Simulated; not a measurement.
A set of 12 reactions (substitution), with CCSD(T)/CBS values in kJ/mol:

| reaction | ΔE |
| --- | --- |
| `OCN[SiH2]F` + `NBF` → `OCNBF` + `N[SiH2]F` | 6.2 |
| `FC(F)C(F)(F)F` + `[OH][GeH3]` → `FC(F)(F)[O][GeH3]` + `FCF` | -25.5 |
| `[F][SnH]([F])[O]C(F)(F)F` + `C[SeH]` → `C[Se]C(F)(F)F` + `[OH][SnH]([F])[F]` | 22.2 |
| `CNCNC` + `[SiH3]S` → `CS[SiH3]` + `CNCN` | -20.1 |
| `CC[CH](C)[AlH2]` + `O=CO` → `C[CH]([AlH2])OC=O` + `CC` | 27.6 |
| `CCCCCCCCCl` + HI → `ClCCI` + `CCCCCC` | 3.2 |
| `C=[C](O)[AlH2]` + H–F → `C=C(O)F` + `[AlH3]` | 67.3 |
| `CBC(F)Cl` + H–F → `FC(F)Cl` + `BC` | 70.6 |
| `C#C[SiH](F)CF` + CH₃NH₂ → `C#CNC` + `FC[SiH2]F` | 92.3 |
| `[CH3][Ge]([OH])([OH])[GeH3]` + `[OH][Ge][SH]` → `C[O][Ge][SH]` + `[OH][GeH]([OH])[GeH3]` | 109.1 |
| `OB(O)CI` + `O[SiH3]` → `[SiH3]OCI` + `OBO` | 83.6 |
| `C[SiH2]C(F)Cl` + `C=CNC` → `C=CN(C)C` + `FC([SiH3])Cl` | 63.0 |

Calculated with an electronic-structure code (gas phase, PBE0-D4/def2-TZVP geometries, no zero-point term in ΔE). CCSD(T)/CBS adds triple-zeta CCSD(T) − MP2 to the extrapolated MP2 energy (def2 sets, frozen cores). This one scheme is used for every species. Functionals use def2-TZVPP. B3LYP here is the variant with VWN-RPA as its local correlation; programs differ in this. Elements past krypton have def2 core potentials. For Ge, I, Se, Sn outer-core shells are correlated without core-valence functions, which leaves a few kJ/mol of doubt a bond. Scalar relativity is left out up to krypton. One conformer a species, not always the lowest. Close contacts that the SMILES don't draw, and that count in the energies: O···Al 2.06 Å in `C[CH]([AlH2])OC=O`; Cl···B 2.39 Å in `CBC(F)Cl`.

Problem. Give the mean, mean absolute and largest difference (level minus CCSD(T)/CBS, kJ/mol) for: PBE-D4, B3LYP-D4, ωB97X-V, ωB97M-V, B2PLYP, r2SCAN, B3LYP, HF/def2-TZVPP, SCS-MP2/def2-TZVPP, CCSD/def2-TZVPP, CCSD(T)/def2-TZVPP, MP2/def2-QZVPP, SCS-MP2/def2-QZVPP, HF/CBS(def2). (Best estimate.)

Solution. Computed: 
```json
{"level": "PBE-D4", "mean": "-6.0", "mean absolute": "6.5", "largest": "-21.4"}
{"level": "B3LYP-D4", "mean": "-6.7", "mean absolute": "7.1", "largest": "-16.4"}
{"level": "ωB97X-V", "mean": "-5.3", "mean absolute": "8.4", "largest": "-23.7"}
{"level": "ωB97M-V", "mean": "-3.1", "mean absolute": "5.7", "largest": "-18.3"}
{"level": "B2PLYP", "mean": "-4.9", "mean absolute": "5.6", "largest": "-14.6"}
{"level": "r2SCAN", "mean": "-5.2", "mean absolute": "6.7", "largest": "-21.4"}
{"level": "B3LYP", "mean": "-7.8", "mean absolute": "9.0", "largest": "-22.8"}
{"level": "HF/def2-TZVPP", "mean": "-6.4", "mean absolute": "15.8", "largest": "-41.1"}
{"level": "SCS-MP2/def2-TZVPP", "mean": "-2.0", "mean absolute": "2.9", "largest": "-8.6"}
{"level": "CCSD/def2-TZVPP", "mean": "-0.6", "mean absolute": "4.8", "largest": "-11.2"}
{"level": "CCSD(T)/def2-TZVPP", "mean": "-0.7", "mean absolute": "3.5", "largest": "-7.6"}
{"level": "MP2/def2-QZVPP", "mean": "1.1", "mean absolute": "3.1", "largest": "6.2"}
{"level": "SCS-MP2/def2-QZVPP", "mean": "-1.4", "mean absolute": "1.5", "largest": "-5.2"}
{"level": "HF/CBS(def2)", "mean": "-6.5", "mean absolute": "15.9", "largest": "-41.4"}
```

The largest T1 diagnostic in the set is 0.016, for `O=CO` (customary mark 0.02).

CCSD(T)/CBS is a level of theory with its own doubt, and the functionals carry their triple-zeta basis error, so these figures describe this set and don't rank the functionals.

Wall times of runs on species here (2 to 26 atoms): PBE-D4/def2-TZVPP single point (47 runs), 0.2 to 16 s each on 2 to 4 threads, plus one NVIDIA H100 GPU for 4 of the runs; B3LYP-D4/def2-TZVPP single point (47 runs), 0.25 to 13 s each on 2 to 4 threads, plus one NVIDIA H100 GPU for 4 of the runs; B97M-V/def2-TZVPP single point (34 runs), 0.45 to 17 s each on 2 to 4 threads, plus one NVIDIA H100 GPU for one of the runs; MP2/def2-QZVPP single point (36 runs), 4 to 50 s each on 2 to 4 threads, plus one NVIDIA H100 GPU for 5 of the runs; PBE0-D4/def2-TZVP relaxation (47 runs), 0.76 to 92 s each on 2 to 4 threads, plus one NVIDIA H100 GPU for 6 of the runs; PBE0-D4/def2-TZVP vibrational analysis (33 runs), 1.2 s to 4.8 min each on 2 to 4 threads. They ran on various AMD EPYC, Arm Neoverse and Intel Xeon processors (where recorded). Some hosts and some GPUs were shared, and the program was a development build.
